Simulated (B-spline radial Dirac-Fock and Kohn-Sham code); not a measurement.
# EELS cross sections of the Lv M3 (3p3/2) edge

System: the Lv atom, configuration [Rn] 5f14 6d10 7s2 7p4 (predicted ground configuration). Model: the first Born approximation with generalised oscillator strengths from a Dirac-Hartree-Slater potential (longitudinal and transverse terms; continuum final states only, so no white lines or fine structure). Program: an atomic code on a B-spline grid. The edge is taken at 8162.5 eV (orbital energy of the model).

Input of the calculation (task.json; shells as n, l, electrons):

```json
{"items": [{
  "Z": 116,
  "q": 0,
  "cfg": [[1, 0, 2], [2, 0, 2], [2, 1, 6], [3, 0, 2], [3, 1, 6], [3, 2, 10], [4, 0, 2], [4, 1, 6], [4, 2, 10], [4, 3, 14], [5, 0, 2], [5, 1, 6], [5, 2, 10], [5, 3, 14], [6, 0, 2], [6, 1, 6], [6, 2, 10], [7, 0, 2], [7, 1, 4]],
  "A": 293,
  "rrms": 6.1226,
  "do": "eels",
  "beams": [[60, 5], [60, 20], [60, 100], [80, 5], [80, 10], [80, 50], [100, 100], [120, 10], [120, 100], [200, 10], [200, 20], [300, 10], [300, 20], [300, 50]]
}]}
```

Run with: `python xray2_run.py task.json out`

Edge shape dσ/dE in barn per eV:

```
E − edge (eV)  80 kV, 50 mrad  120 kV, 100 mrad  300 kV, 20 mrad
            1          0.0150            0.0388           0.0117
            3          0.0180            0.0463           0.0142
            6          0.0210            0.0547           0.0164
           10          0.0239            0.0651           0.0179
           15          0.0245            0.0677           0.0181
           20          0.0240            0.0662           0.0179
           30          0.0236            0.0650           0.0176
           40          0.0237            0.0654           0.0177
           50          0.0239            0.0667           0.0178
           65          0.0238            0.0666           0.0177
           80          0.0235            0.0654           0.0175
          100          0.0232            0.0644           0.0173
          125          0.0229            0.0636           0.0171
          150          0.0226            0.0629           0.0169
          200          0.0219            0.0614           0.0165
          250          0.0214            0.0601           0.0161
          300          0.0208            0.0588           0.0157
```

For the first setting the maximum lies 15 eV above the edge. The intensity 300 eV above the edge is 85 % of the maximum.
